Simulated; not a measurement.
Consider the formal exchange of groups at a C–C bond: `CCO` + `[CH3][ZnH]` → `[CH3][Zn][CH2]O` + CH₄.

Computed with an electronic-structure code on PBE0-D4/def2-TZVP structures; ΔE is electronic, products minus reactants. CCSD(T)/CBS adds triple-zeta CCSD(T) − MP2 to the extrapolated MP2 energy (def2 sets, frozen cores). This one scheme is used for every species. Scalar relativity is left out up to krypton. One conformer a species, not always the lowest.

| species | MP2/CBS(def2) energy (Eh) |
| --- | --- |
| `CCO` | -154.83115 |
| `[CH3][ZnH]` | -1818.82457 |
| `[CH3][Zn][CH2]O` | -1933.22094 |
| CH₄ | -40.43551 |

**Question.** Work out ΔE.

**Answer.** ΔE = (-1933.22094) + (-40.43551) − (-154.83115) − (-1818.82457) = -0.00073 Eh = -0.5 kcal/mol. CCSD(T)/CBS gives +0.6 kcal/mol.

Largest T1 diagnostic among the species: 0.014.

In def2-TZVPP, CCSD(T) changes the Hartree–Fock value by −4.3 kcal/mol (the triples alone add −0.7 kcal/mol) and MP2 changes it by −5.4 kcal/mol. From PBE to PBE0 (25 % exact exchange), in def2-TZVPP and without D4, ΔE moves by +1.9 kcal/mol.

Wall-clock times of runs on species here (5 to 10 atoms): PBE0-D4/def2-TZVPP single point (4 runs), 0.25 to 3 s each; PBE0-D4/def2-TZVP vibrational analysis (3 runs), 1.7 to 63 s each. They ran on 2 to 4 threads of Arm Neoverse V1 or Arm Neoverse V2 (where recorded). Some hosts were shared with other jobs. The program was a development build.
